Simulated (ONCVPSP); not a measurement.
## dysprosium: ONCV pseudisation with PBEsol, scalar-relativistic reference atom.

The input file (ONCVPSP 4.0.1):

```
# ATOM AND REFERENCE CONFIGURATION
# atsym  z   nc   nv     iexc    psfile
  Dy 66.00   10    3  -116133      upf
#
#   n    l    f
    1    0    2.00
    2    0    2.00
    2    1    6.00
    3    0    2.00
    3    1    6.00
    3    2   10.00
    4    0    2.00
    4    1    6.00
    4    2   10.00
    5    0    2.00
    4    3   10.00
    5    1    6.00
    6    0    2.00
#
# PSEUDOPOTENTIAL AND OPTIMIZATION
# lmax
    3
#
#   l,   rc,      ep,       ncon, nbas, qcut
    0    2.90    0.00    4    7    2.30
    1    2.20    0.00    4    8    5.90
    2    2.35    0.07    4    8    4.30
    3    0.75    0.00    4    9   22.80
#
# LOCAL POTENTIAL
# lloc, lpopt,  rc(5),   dvloc0
    4    3    0.50    4.00
#
# VANDERBILT-KLEINMAN-BYLANDER PROJECTORs
# l, nproj, debl
    0    1    3.40
    1    2    1.50
    2    3    4.00
    3    2    1.70
#
# MODEL CORE CHARGE
# icmod, fcfact, rcfact
    0    0.00    0.00
#
# LOG DERIVATIVE ANALYSIS
# epsh1, epsh2, depsh
   -2.00    5.00    0.02
#
# OUTPUT GRID
# rlmax, drl
    6.00    0.01
#
# TEST CONFIGURATIONS
# ncnf
    4
# nvcnf
#   n    l    f
    3
    4    3   10.00
    5    1    6.00
    6    0    1.00
#
    3
    4    3   10.00
    5    1    6.00
    6    0    0.00
#
    3
    4    3    9.00
    5    1    6.00
    6    0    0.00
#
    3
    4    3    9.00
    5    1    6.00
    6    0    2.00
#
```

Command:

```bash
oncvpsp.x < Dy.dat > Dy.out
```

The program printed (shortened: citation, most of the input echo, consistency checks and plot data are left out):

```
ONCVPSP  (Optimized Norm-Conservinng Vanderbilt PSeudopotential)
scalar-relativistic version 4.0.1

LXC   Exchange
LXC     Perdew, Burke & Ernzerhof SOL (GGA)
LXC   Correlation
LXC     Perdew, Burke & Ernzerhof SOL (GGA)

sratom123: lschfb convergence ERROR n,l,iter=   4   3   4
```

The run stopped because the all-electron bound-state solver failed for one shell.

The run took about 0.08 s on one core of a shared server CPU.
